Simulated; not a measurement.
`C#CC[SiH2]F` + `CCB(C)F` → `CB(F)[SiH2]F` + `C#CCCC`  (formal exchange of groups at the Si–C bond)

Isolated molecules relaxed with PBE0-D4/def2-TZVP; ΔE leaves out vibrations. CBS: MP2 limit from def2 TZ/QZ plus the TZ coupled-cluster correction, frozen cores. DFT in def2-TZVPP. Each species was taken in one conformer, which may not be the lowest.

| level | ΔE (eV) |
| --- | --- |
| PBE-D4 | 0.75 |
| ωB97X-V | 0.80 |
| HF/def2-TZVPP | 0.82 |
| MP2/def2-TZVPP | 0.88 |
| SCS-MP2/def2-TZVPP | 0.83 |
| CCSD(T)/def2-TZVPP | 0.81 |
| HF/CBS(def2) | 0.82 |
| CCSD/CBS(def2) | 0.82 |

Q: What does CCSD(T)/CBS give? (An estimate is asked.)

A: The calculation gave: +0.82 eV. The listed levels differ from it by -0.07, -0.02, 0.00, 0.06, 0.01, -0.01, 0.00, 0.00 eV.

Largest T1 diagnostic among the species: 0.013.

From PBE to PBE0 (25 % exact exchange), in def2-TZVPP and without D4, ΔE moves by +0.04 eV.

CCSD(T)/CBS has its own doubt, a few kJ/mol and more with outer-core shells, so smaller differences from it don't rank the levels.

Wall times of runs on species here (10 to 13 atoms): PBE-D4/def2-TZVPP single point (4 runs), 1.4 to 3 s each; PBE0-D4/def2-TZVP vibrational analysis (3 runs), 1.8 to 2.6 min each. They ran on 4 threads of various Arm Neoverse and Intel Xeon processors (where recorded). Some hosts were shared with other jobs. The program was a development build.
